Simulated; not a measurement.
Values are calculated unless marked as measured or tabulated.
Question: All-electron atom: Bh II in [Rn] 5f14 6d4 7s2 (the NIST ground configuration). Level of theory: scalar-relativistic Kohn-Sham, PBE, spin-polarised, spherical densities, finite nucleus; open shells are filled with parallel spins first (spin-orbit coupling, left out, can overturn this in heavy ions); Fermi nuclear charge, rms radius 5.97 fm (estimated from 0.836 A^(1/3) + 0.57 fm) (a radial shooting solver on a logarithmic mesh with Libxc functionals). Some entries of the table are withheld. Estimate them.

| orbital | occ. | eigenvalue (Ry) | r(max) (bohr) | <r^2> (bohr^2) |
|---|---|---|---|---|
| 1s down | 1 | -12485.47 | 0.005940 | 0.0001649 |
| 1s up | 1 | -12485.46 | 0.005940 | 0.0001649 |
| 2s up | 1 | -2486.180 | 0.03748 | 0.002412 |
| 2s down | 1 | -2486.173 | 0.03748 | 0.002412 |
| 2p up | 3 | -1927.149 | 0.03389 | 0.002397 |
| 2p down | 3 | -1927.142 | 0.03389 | 0.002397 |
| 3s up | 1 | -657.7603 | 0.1077 | 0.01559 |
| 3s down | 1 | -657.7582 | 0.1077 | 0.01559 |
| 3p up | 3 | -507.4770 | 0.1147 | 0.01808 |
| 3p down | 3 | -507.4748 | 0.1147 | 0.01808 |
| 3d up | 5 | -407.0180 | 0.09467 | 0.01533 |
| 3d down | 5 | -407.0133 | 0.09467 | 0.01533 |
| 4s up | 1 | -182.9986 | 0.2386 | 0.06995 |
| 4s down | 1 | -182.9930 | 0.2386 | 0.06995 |
| 4p up | 3 | -134.2586 | 0.2632 | 0.08629 |
| 4p down | 3 | -134.2537 | 0.2632 | 0.08629 |
| 4d up | 5 | -95.97978 | 0.2657 | 0.09306 |
| 4d down | 5 | -95.97375 | 0.2657 | 0.09306 |
| 4f up | 7 | -59.08116 | 0.2251 | 0.08546 |
| 4f down | 7 | -59.07548 | 0.2251 | 0.08546 |
| 5s up | 1 | -45.37017 | 0.4790 | 0.2757 |
| 5s down | 1 | -45.35625 | 0.4790 | 0.2757 |
| 5p up | 3 | -29.39865 | 0.5430 | 0.3641 |
| 5p down | 3 | -29.38691 | 0.5431 | 0.3641 |
| 5d up | 5 | -15.80891 | 0.6002 | 0.4777 |
| 5d down | 5 | -15.79762 | 0.6002 | 0.4772 |
| 6s up | 1 | -7.88641 | 0.9760 | 1.240 |
| 6s down | 1 | -7.81929 | 0.9735 | 1.226 |
| 6p up | 3 | -3.95666 | 1.191 | (1) |
| 6p down | 3 | -3.82434 | 1.183 | (2) |
| 5f up | 7 | -3.36725 | (3) | 0.8184 |
| 5f down | 7 | -3.33495 | (4) | 0.8047 |
| 7s up | 1 | -1.15386 | 2.340 | 7.902 |
| 6d up | 4 | -1.02289 | 1.637 | (5) |
| 7s down | 1 | -1.00978 | 2.383 | 8.523 |
| 6d down | 0 | -0.84838 | 1.626 | (6) |

Answer: 
(1) 6p up <r^2> (bohr^2): 1.989
(2) 6p down <r^2> (bohr^2): 1.956
(3) 5f up r(max) (bohr): 0.6861
(4) 5f down r(max) (bohr): 0.6856
(5) 6d up <r^2> (bohr^2): 4.779
(6) 6d down <r^2> (bohr^2): 5.087

Timing: the run behind this took 0.34 s of wall time on one thread (processor not recorded).
